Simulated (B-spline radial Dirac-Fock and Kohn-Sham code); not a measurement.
# The L3-M23M23 Auger spectrum of Mt⁷⁺

System: Mt⁷⁺, configuration [Rn] 5f14 6d2 (predicted ground configuration).

Method: multi-electron Dirac-Fock with separately optimised hole states, Breit and Lamb-shift corrections added in first order. Computed with a B-spline atomic structure program. The two-hole levels come from diagonalising the Coulomb interaction among the jj configurations; intensities are independent-particle Coulomb rates. Kinetic energies are from the vacuum level. The model has no electron correlation. Open outer shells are spectators and are not coupled to the holes.

```
kinetic energy (eV)  J  leading jj holes (weight)  leading LS term (weight)
             7096.5  0                M2M2 (1.00)                ³P0 (0.66)
             9341.0  2                M2M3 (1.00)                ¹D2 (0.67)
             9355.3  1                M2M3 (1.00)                ³P1 (1.00)
            11549.3  0                M3M3 (1.00)                ¹S0 (0.66)
            11579.6  2                M3M3 (1.00)                ³P2 (0.67)
```

The intensity is shared as follows: 11579.6 eV 37.4 %, 9341.0 eV 35.5 %, 9355.3 eV 15.3 %, 11549.3 eV 11.6 %, 7096.5 eV 0.2 %.

The strongest line, by its leading LS label ³P2, lies at 11579.6 eV. The mean weight of the leading component is 1.00 in jj and 0.73 in LS coupling, so jj labels describe these levels better.

Run: 140 s of CPU time on 1 thread of AMD EPYC 7571 (shared host), peak memory 0.63 GiB.
